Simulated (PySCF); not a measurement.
# Worked example: chemical shift, span and skew from a shielding tensor

AlHFBr, SMILES [F][AlH][Br]. Atoms are numbered in the order given.

```xyz
4

Al    -0.5247     1.1128     0.0000
H     -2.0160     1.5678     0.0000
F      0.6748     2.2408     0.0000
Br     0.0790    -1.0343     0.0000
```
Charge 0, spin multiplicity 1.

Coordinates come from a ωB97X-D3(BJ)/def2-TZVP optimisation.

GIAO shieldings from PBE0/pcSseg-2 (PySCF), non-relativistic, no solvent. The symmetric part of the tensor of F3 has the principal values 224.5, 315.3, 390.9 ppm. The same nucleus in CFCl3 has σ = 165.8 ppm at this level (PySCF, at its B3LYP-D3(BJ)/def2-TZVP geometry). Without spin–orbit terms, shifts of atoms bonded to Cl or Br come out too high.

Task: Work out the isotropic shielding, the ¹⁹F shift against CFCl3, the span and the skew.

Result: 
σ(iso) = (σ11 + σ22 + σ33)/3 = 310.2 ppm. δ = σ(ref) − σ(iso) = 165.8 − (310.2) = -144.4 ppm.
Span Ω = σ33 − σ11 = 166.4 ppm. Skew κ = 3(σ(iso) − σ22)/Ω = -0.09. Tumbling in solution averages the tensor to δ; in a static solid the shielding alone would spread this spin-1/2 line over Ω.
